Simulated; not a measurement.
Np IV, configuration [Rn] 6d2 7s2 (not the ground configuration).

Calculated with a radial shooting solver on a logarithmic mesh with Libxc functionals: scalar-relativistic Kohn-Sham, LDA (Slater exchange, Perdew-Wang correlation), spin-polarised, spherical densities, point nucleus; open shells are filled with parallel spins first (spin-orbit coupling, left out, can overturn this in heavy ions).

Energy parts (eV):
| part | energy |
|---|---|
| total | -782328.65 |
| kinetic | 925499.88 |
| electron-nucleus | -1981362.58 |
| Hartree | 286183.95 |
| exchange-correlation | -12649.91 |

Orbitals (lengths in bohr, moments of r in powers of bohr; <r^-3> diverges for s and p1/2):
orbital  occ.  eigenvalue (eV)      <r^2>  <r^-3>   <1/r>      <r>
1s up       1        -119191.5  0.0002535       -   125.4  0.01342
1s down     1        -119191.5  0.0002535       -   125.4  0.01342
2s up       1        -22421.80   0.003784       -   29.54  0.05637
2s down     1        -22421.74   0.003784       -   29.54  0.05637
2p up       3        -18558.46   0.003407   49740   24.48  0.05271
2p down     3        -18558.41   0.003407   49740   24.48  0.05271
3s up       1        -5721.565    0.02425       -   10.87   0.1455
3s down     1        -5721.531    0.02425       -   10.87   0.1455
3p up       3        -4652.849    0.02613   12110   9.454   0.1500
3p down     3        -4652.814    0.02613   12110   9.454   0.1500
3d up       5        -3743.470    0.02178    1333   8.762   0.1365
3d down     5        -3743.422    0.02178    1333   8.762   0.1365
4s up       1        -1506.142     0.1117       -   4.750   0.3147
4s down     1        -1506.086     0.1117       -   4.750   0.3147
4p up       3        -1157.259     0.1309    3207   4.162   0.3396
4p down     3        -1157.201     0.1309    3207   4.162   0.3396
4d up       5        -812.6100     0.1426   322.3   3.761   0.3521
4d down     5        -812.5441     0.1426   322.3   3.761   0.3521
4f up       7        -449.1995     0.1409   72.41   3.421   0.3471
4f down     7        -449.1316     0.1409   72.41   3.421   0.3471
5s up       1        -376.9900     0.4723       -   2.160   0.6502
5s down     1        -376.8285     0.4723       -   2.160   0.6502
5p up       3        -267.4738     0.5986   783.9   1.865   0.7307
5p down     3        -267.3138     0.5985   783.9   1.865   0.7307
5d up       5        -153.3877     0.8119   65.87   1.565   0.8468
5d down     5        -153.2074     0.8107   65.91   1.565   0.8463
6s up       1         -90.9589      2.064       -  0.9763    1.362
6s down     1         -90.3135      2.050       -  0.9808    1.357
6p up       3         -61.0425      2.916   160.1  0.8069    1.617
6p down     3         -60.1092      2.897   162.5  0.8113    1.611
6d up       2         -31.6546      5.230   9.838  0.5942    2.156
6d down     0         -30.5559      5.296   9.807  0.5924    2.167
7s up       1         -28.0158      9.226       -  0.4441    2.887
7s down     1         -27.2496      9.458       -  0.4368    2.923
7p up       0         -20.2600      13.50   34.36  0.3649    3.491
7p down     0         -19.8020      13.90   32.43  0.3576    3.544
7d up       0         -12.2734      24.83   2.329  0.2729    4.720
7d down     0         -12.0854      25.49   2.277  0.2695    4.782

The highest occupied level is 7s down at -27.250 eV. The configuration is held as typed, so some empty levels lie below it. Summed over all electrons, <r^2> = 68.20 bohr^2, which gives a Langevin (diamagnetic) susceptibility term of -54 x 10^-6 cm^3/mol.

Run time: the calculation behind this took 0.35 s (wall time) on one thread (processor not recorded).
